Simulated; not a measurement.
# Nudged elastic band run: BClH4O2

Input file:

```yaml
crystal:
  periodic: [false, false, false]
  atoms:
    - { symbol: B, position_ang: [0.008353, 0.108815, 0.117693] }
    - { symbol: Cl, position_ang: [-0.018515, -0.639354, 1.81802] }
    - { symbol: H, position_ang: [1.087062, 0.061889, -0.44626] }
    - { symbol: O, position_ang: [-1.134182, -0.157184, -0.633765] }
    - { symbol: H, position_ang: [-1.774447, -0.680333, -0.115446] }
    - { symbol: O, position_ang: [-0.185152, 1.719522, 0.538609] }
    - { symbol: H, position_ang: [-1.06173, 1.854528, 0.100507] }
    - { symbol: H, position_ang: [-0.367789, 1.601119, 1.507043] }
basis:
  gaussian: { orbitals: def2-SVP }
hamiltonian:
  xc: lda
neb:
  order_check: false
  images: 5
  f_tol: 0.03
  max_iterations: 60
  final_atoms:
    - { symbol: B, position_ang: [-0.48705373, 0.20557147, -0.23076285] }
    - { symbol: Cl, position_ang: [0.9679084, 0.61915381, 3.02687337] }
    - { symbol: H, position_ang: [0.42134593, -0.58846001, -0.07013724] }
    - { symbol: O, position_ang: [-1.50450894, 0.04782102, -1.10072214] }
    - { symbol: H, position_ang: [-1.45695985, -0.78028349, -1.61091759] }
    - { symbol: O, position_ang: [-0.47065295, 1.33685701, 0.52973746] }
    - { symbol: H, position_ang: [-1.24524431, 1.91642197, 0.3750879] }
    - { symbol: H, position_ang: [0.32876545, 1.11192022, 1.96724209] }
  initial_path:
    images:
      - { positions_ang: [[0.008353, 0.108815, 0.117693], [-0.018515, -0.639354, 1.81802], [1.087062, 0.061889, -0.44626], [-1.134182, -0.157184, -0.633765], [-1.774447, -0.680333, -0.115446], [-0.185152, 1.719522, 0.538609], [-1.06173, 1.854528, 0.100507], [-0.367789, 1.601119, 1.507043]] }
      - { positions_ang: [[0.00543476, 0.07007987, 0.08167251], [-0.01886671, -0.4197919, 1.95180894], [1.0697724, 0.03394533, -0.48959839], [-1.16122431, -0.1071884, -0.65783918], [-1.76060423, -0.73610656, -0.24089425], [-0.19253846, 1.68271399, 0.53492204], [-1.08841452, 1.87584574, 0.16756367], [-0.29995894, 1.46950393, 1.53876567]] }
      - { positions_ang: [[0.00251652, 0.03134475, 0.04565201], [-0.01921842, -0.20022979, 2.08559788], [1.0524828, 0.00600165, -0.53293679], [-1.18826662, -0.05719281, -0.68191336], [-1.74676146, -0.79188013, -0.3663425], [-0.19992491, 1.64590598, 0.53123508], [-1.11509905, 1.89716348, 0.23462033], [-0.23212887, 1.33788887, 1.57048834]] }
      - { positions_ang: [[-0.00040172, -0.00739038, 0.00963152], [-0.01957013, 0.01933231, 2.21938681], [1.0351932, -0.02194202, -0.57627518], [-1.21530893, -0.00719721, -0.70598754], [-1.73291869, -0.84765369, -0.49179075], [-0.20731137, 1.60909798, 0.52754812], [-1.14178357, 1.91848122, 0.301677], [-0.16429881, 1.2062738, 1.60221102]] }
      - { positions_ang: [[-0.16261905, 0.0635969, -0.07049994], [0.30958938, 0.21927281, 2.488549], [0.83057745, -0.21078135, -0.40756253], [-1.31170893, 0.0111422, -0.83756574], [-1.64093241, -0.82519696, -0.86483303], [-0.2950919, 1.51835099, 0.5282779], [-1.17627048, 1.9177948, 0.3261473], [5.594e-05, 1.17482261, 1.72388804]] }
      - { positions_ang: [[-0.32483639, 0.13458419, -0.15063139], [0.63874889, 0.41921331, 2.75771118], [0.62596169, -0.39962068, -0.23884989], [-1.40810894, 0.02948161, -0.96914394], [-1.54894613, -0.80274023, -1.23787531], [-0.38287242, 1.427604, 0.52900768], [-1.2107574, 1.91710839, 0.3506176], [0.1644107, 1.14337141, 1.84556507]] }
      - { positions_ang: [[-0.48705373, 0.20557147, -0.23076285], [0.9679084, 0.61915381, 3.02687337], [0.42134593, -0.58846001, -0.07013724], [-1.50450894, 0.04782102, -1.10072214], [-1.45695985, -0.78028349, -1.61091759], [-0.47065295, 1.33685701, 0.52973746], [-1.24524431, 1.91642197, 0.3750879], [0.32876545, 1.11192022, 1.96724209]] }
```

Command:

```bash
$ dft run input.yaml --threads 1 --pin off --max-ram 2048MiB --backend cpu --events-out ev --progress --plain --runs-dir out
```

Output, in part (warnings, iteration lines):

```
NEB end point (image 0): max|allowed force component| = 1.984e-2 eV/Å (the criterion of neb.relax_end_points is 1.000e-2)
NEB end point (image 6): max|allowed force component| = 1.010e-2 eV/Å (the criterion of neb.relax_end_points is 1.000e-2)
NEB iter   1: max|band force component| = 6.531e0 eV/Å  barrier→ = 2.3052 eV  barrier← = 2.5471 eV  Δτ_max = 0.1948 Å  (176 SCF iters)
NEB iter   2: max|band force component| = 3.053e0 eV/Å  barrier→ = 0.9430 eV  barrier← = 1.1849 eV  Δτ_max = 0.2000 Å  (160 SCF iters)
NEB iter   3: max|band force component| = 1.567e0 eV/Å  barrier→ = 0.3664 eV  barrier← = 0.6083 eV  Δτ_max = 0.1971 Å  (154 SCF iters)
NEB iter   4: max|band force component| = 1.651e0 eV/Å  barrier→ = 0.2695 eV  barrier← = 0.5114 eV  Δτ_max = 0.0858 Å  (149 SCF iters)
NEB iter   5: max|band force component| = 9.333e-1 eV/Å  barrier→ = 0.1602 eV  barrier← = 0.4021 eV  Δτ_max = 0.0527 Å  (136 SCF iters)
NEB iter   6: max|band force component| = 6.975e-1 eV/Å  barrier→ = 0.0906 eV  barrier← = 0.3325 eV  Δτ_max = 0.1009 Å  (136 SCF iters)
NEB iter   7: max|band force component| = 3.696e-1 eV/Å  barrier→ = 0.0353 eV  barrier← = 0.2772 eV  CI = image 2  Δτ_max = 0.0998 Å  (136 SCF iters)
NEB iter   8: max|band force component| = 4.492e-1 eV/Å  barrier→ = 0.1581 eV  barrier← = 0.4000 eV  CI = image 2  Δτ_max = 0.1011 Å  (138 SCF iters)
NEB iter   9: max|band force component| = 4.221e-1 eV/Å  barrier→ = 0.1875 eV  barrier← = 0.4294 eV  CI = image 2  Δτ_max = 0.1006 Å  (132 SCF iters)
NEB iter  10: max|band force component| = 3.144e-1 eV/Å  barrier→ = 0.2078 eV  barrier← = 0.4497 eV  CI = image 2  Δτ_max = 0.1008 Å  (134 SCF iters)
NEB iter  11: max|band force component| = 2.607e-1 eV/Å  barrier→ = 0.2037 eV  barrier← = 0.4456 eV  CI = image 2  Δτ_max = 0.1010 Å  (130 SCF iters)
NEB iter  12: max|band force component| = 1.603e-1 eV/Å  barrier→ = 0.2001 eV  barrier← = 0.4420 eV  CI = image 2  Δτ_max = 0.1004 Å  (125 SCF iters)
NEB iter  13: max|band force component| = 1.896e-1 eV/Å  barrier→ = 0.1994 eV  barrier← = 0.4413 eV  CI = image 2  Δτ_max = 0.0502 Å  (125 SCF iters)
NEB iter  14: max|band force component| = 1.468e-1 eV/Å  barrier→ = 0.1992 eV  barrier← = 0.4411 eV  CI = image 2  Δτ_max = 0.0498 Å  (114 SCF iters)
NEB iter  15: max|band force component| = 1.346e-1 eV/Å  barrier→ = 0.1991 eV  barrier← = 0.4410 eV  CI = image 2  Δτ_max = 0.0500 Å  (102 SCF iters)
NEB iter  16: max|band force component| = 9.327e-2 eV/Å  barrier→ = 0.1991 eV  barrier← = 0.4410 eV  CI = image 2  Δτ_max = 0.0500 Å  (104 SCF iters)
NEB iter  17: max|band force component| = 1.406e-1 eV/Å  barrier→ = 0.1991 eV  barrier← = 0.4410 eV  CI = image 2  Δτ_max = 0.0250 Å  (99 SCF iters)
NEB iter  18: max|band force component| = 6.035e-2 eV/Å  barrier→ = 0.1991 eV  barrier← = 0.4410 eV  CI = image 2  Δτ_max = 0.0499 Å  (96 SCF iters)
NEB iter  19: max|band force component| = 6.902e-2 eV/Å  barrier→ = 0.1991 eV  barrier← = 0.4410 eV  CI = image 2  Δτ_max = 0.0250 Å  (94 SCF iters)
NEB iter  20: max|band force component| = 5.701e-2 eV/Å  barrier→ = 0.1991 eV  barrier← = 0.4410 eV  CI = image 2  Δτ_max = 0.0250 Å  (92 SCF iters)
NEB iter  21: max|band force component| = 6.757e-2 eV/Å  barrier→ = 0.1991 eV  barrier← = 0.4410 eV  CI = image 2  Δτ_max = 0.0250 Å  (89 SCF iters)
NEB iter  22: max|band force component| = 6.242e-2 eV/Å  barrier→ = 0.1991 eV  barrier← = 0.4410 eV  CI = image 2  Δτ_max = 0.0501 Å  (89 SCF iters)
NEB iter  23: max|band force component| = 6.479e-2 eV/Å  barrier→ = 0.1991 eV  barrier← = 0.4410 eV  CI = image 2  Δτ_max = 0.0500 Å  (91 SCF iters)
NEB iter  24: max|band force component| = 6.319e-2 eV/Å  barrier→ = 0.1991 eV  barrier← = 0.4410 eV  CI = image 2  Δτ_max = 0.1000 Å  (89 SCF iters)
NEB iter  25: max|band force component| = 7.950e-2 eV/Å  barrier→ = 0.1991 eV  barrier← = 0.4410 eV  CI = image 2  Δτ_max = 0.0499 Å  (84 SCF iters)
NEB iter  26: max|band force component| = 2.904e0 eV/Å  barrier→ = 0.2140 eV  barrier← = 0.4559 eV  CI = image 1  Δτ_max = 0.0501 Å  (86 SCF iters)
NEB iter  27: max|band force component| = 5.498e-1 eV/Å  barrier→ = 0.2148 eV  barrier← = 0.4567 eV  CI = image 2  Δτ_max = 0.1001 Å  (135 SCF iters)
NEB iter  28: max|band force component| = 3.016e0 eV/Å  barrier→ = 0.2360 eV  barrier← = 0.4779 eV  CI = image 1  Δτ_max = 0.2000 Å  (133 SCF iters)
NEB iter  29: max|band force component| = 2.133e0 eV/Å  barrier→ = 0.1921 eV  barrier← = 0.4340 eV  CI = image 2  Δτ_max = 0.1947 Å  (147 SCF iters)
NEB iter  30: max|band force component| = 7.543e-1 eV/Å  barrier→ = 0.1987 eV  barrier← = 0.4406 eV  CI = image 2  Δτ_max = 0.1999 Å  (149 SCF iters)
NEB iter  31: max|band force component| = 1.154e-1 eV/Å  barrier→ = 0.2003 eV  barrier← = 0.4421 eV  CI = image 2  Δτ_max = 0.1412 Å  (127 SCF iters)
NEB iter  32: max|band force component| = 3.029e0 eV/Å  barrier→ = 0.2281 eV  barrier← = 0.4700 eV  CI = image 1  Δτ_max = 0.0707 Å  (125 SCF iters)
NEB iter  33: max|band force component| = 6.485e-1 eV/Å  barrier→ = 0.2205 eV  barrier← = 0.4624 eV  CI = image 2  Δτ_max = 0.1031 Å  (136 SCF iters)
NEB iter  34: max|band force component| = 3.051e0 eV/Å  barrier→ = 0.2425 eV  barrier← = 0.4844 eV  CI = image 1  Δτ_max = 0.1444 Å  (134 SCF iters)
NEB iter  35: max|band force component| = 3.250e0 eV/Å  barrier→ = 0.5098 eV  barrier← = 0.7517 eV  CI = image 1  Δτ_max = 0.1413 Å  (135 SCF iters)
NEB iter  36: max|band force component| = 2.008e0 eV/Å  barrier→ = 0.3102 eV  barrier← = 0.5521 eV  CI = image 1  Δτ_max = 0.1402 Å  (142 SCF iters)
NEB iter  37: max|band force component| = 1.642e0 eV/Å  barrier→ = 0.1887 eV  barrier← = 0.4306 eV  CI = image 1  Δτ_max = 0.1427 Å  (139 SCF iters)
NEB iter  38: max|band force component| = 1.070e0 eV/Å  barrier→ = 0.2496 eV  barrier← = 0.4915 eV  CI = image 1  Δτ_max = 0.1415 Å  (143 SCF iters)
NEB iter  39: max|band force component| = 2.454e0 eV/Å  barrier→ = 0.2019 eV  barrier← = 0.4438 eV  CI = image 3  Δτ_max = 0.2000 Å  (138 SCF iters)
NEB iter  40: max|band force component| = 2.915e0 eV/Å  barrier→ = 0.5964 eV  barrier← = 0.8383 eV  CI = image 1  Δτ_max = 0.2000 Å  (150 SCF iters)
NEB iter  41: max|band force component| = 2.031e0 eV/Å  barrier→ = 0.1563 eV  barrier← = 0.3982 eV  CI = image 3  Δτ_max = 0.1999 Å  (154 SCF iters)
NEB iter  42: max|band force component| = 2.134e0 eV/Å  barrier→ = 0.5850 eV  barrier← = 0.8269 eV  CI = image 1  Δτ_max = 0.2000 Å  (145 SCF iters)
NEB iter  43: max|band force component| = 1.349e0 eV/Å  barrier→ = 0.2332 eV  barrier← = 0.4751 eV  CI = image 1  Δτ_max = 0.1960 Å  (151 SCF iters)
NEB iter  44: max|band force component| = 1.353e0 eV/Å  barrier→ = 0.0561 eV  barrier← = 0.2980 eV  CI = image 2  Δτ_max = 0.2000 Å  (147 SCF iters)
NEB iter  45: max|band force component| = 2.271e0 eV/Å  barrier→ = 0.2256 eV  barrier← = 0.4675 eV  CI = image 2  Δτ_max = 0.0994 Å  (136 SCF iters)
NEB iter  46: max|band force component| = 1.331e0 eV/Å  barrier→ = 0.2229 eV  barrier← = 0.4648 eV  CI = image 2  Δτ_max = 0.1724 Å  (132 SCF iters)
NEB iter  47: max|band force component| = 6.330e-1 eV/Å  barrier→ = 0.3011 eV  barrier← = 0.5430 eV  CI = image 2  Δτ_max = 0.1943 Å  (130 SCF iters)
NEB iter  48: max|band force component| = 8.720e-1 eV/Å  barrier→ = 0.5272 eV  barrier← = 0.7691 eV  CI = image 2  Δτ_max = 0.1001 Å  (147 SCF iters)
NEB iter  49: max|band force component| = 8.394e-1 eV/Å  barrier→ = 0.4120 eV  barrier← = 0.6539 eV  CI = image 2  Δτ_max = 0.1004 Å  (136 SCF iters)
NEB iter  50: max|band force component| = 6.521e-1 eV/Å  barrier→ = 0.3077 eV  barrier← = 0.5496 eV  CI = image 2  Δτ_max = 0.1981 Å  (132 SCF iters)
NEB iter  51: max|band force component| = 5.799e-1 eV/Å  barrier→ = 0.1827 eV  barrier← = 0.4246 eV  CI = image 2  Δτ_max = 0.2000 Å  (142 SCF iters)
NEB iter  52: max|band force component| = 5.236e-1 eV/Å  barrier→ = 0.2158 eV  barrier← = 0.4577 eV  CI = image 2  Δτ_max = 0.0688 Å  (138 SCF iters)
NEB iter  53: max|band force component| = 2.581e0 eV/Å  barrier→ = 0.2114 eV  barrier← = 0.4533 eV  CI = image 1  Δτ_max = 0.1972 Å  (128 SCF iters)
NEB iter  54: max|band force component| = 2.729e0 eV/Å  barrier→ = 0.4170 eV  barrier← = 0.6589 eV  CI = image 1  Δτ_max = 0.2000 Å  (146 SCF iters)
NEB iter  55: max|band force component| = 5.969e0 eV/Å  barrier→ = 0.3432 eV  barrier← = 0.5851 eV  CI = image 2  Δτ_max = 0.0993 Å  (149 SCF iters)
NEB iter  56: max|band force component| = 2.462e0 eV/Å  barrier→ = 0.3427 eV  barrier← = 0.5846 eV  CI = image 1  Δτ_max = 0.1975 Å  (139 SCF iters)
NEB iter  57: max|band force component| = 2.334e0 eV/Å  barrier→ = 0.1211 eV  barrier← = 0.3630 eV  CI = image 3  Δτ_max = 0.2000 Å  (142 SCF iters)
NEB iter  58: max|band force component| = 2.459e0 eV/Å  barrier→ = 0.4516 eV  barrier← = 0.6935 eV  CI = image 1  Δτ_max = 0.1964 Å  (144 SCF iters)
NEB iter  59: max|band force component| = 1.195e0 eV/Å  barrier→ = 0.1774 eV  barrier← = 0.4193 eV  CI = image 1  Δτ_max = 0.1913 Å  (150 SCF iters)
NEB iter  60: max|band force component| = 1.217e0 eV/Å  barrier→ = 0.0610 eV  barrier← = 0.3029 eV  CI = image 2  Δτ_max = 0.2000 Å  (146 SCF iters)
Error: NEB band did not converge after 60 iterations: max|band force component| = 1.22e0 eV/Å (threshold 3.0e-2); raise `neb.max_iterations` in a new run, which can start from the last band evaluated (`neb.initial_path`, with `crystal.atoms` and `neb.final_atoms` set to its first and last images), …
```

The run ended unconverged. The band didn't meet its force threshold, so its energies are provisional: the largest band force was still 1.22 eV/Å, and over the last iterations the top moved between 0.06 and 0.45 eV. The orbitals stay closed-shell, which can raise the energy where a bond breaks towards radicals; this wasn't checked here.

Final band (atoms are numbered from 1 in the order of the input):

```csv
image,path coordinate (Å),energy (kcal/mol),B1–Cl2 (Å),O6–H8 (Å),Cl2–H8 (Å)
0,0.00,0.0,1.86,0.99,2.29
1,1.24,0.6,1.86,1.00,2.07
2,1.96,1.4,1.98,1.03,1.88
3,2.69,-0.7,2.56,1.57,1.34
4,3.42,-5.3,3.20,1.72,1.33
5,4.15,-5.5,3.46,1.68,1.33
6,4.88,-5.6,3.59,1.66,1.33
```

Run time: 6 min on 1 thread of Arm Neoverse V1 (shared host), peak memory 0.11 GiB.
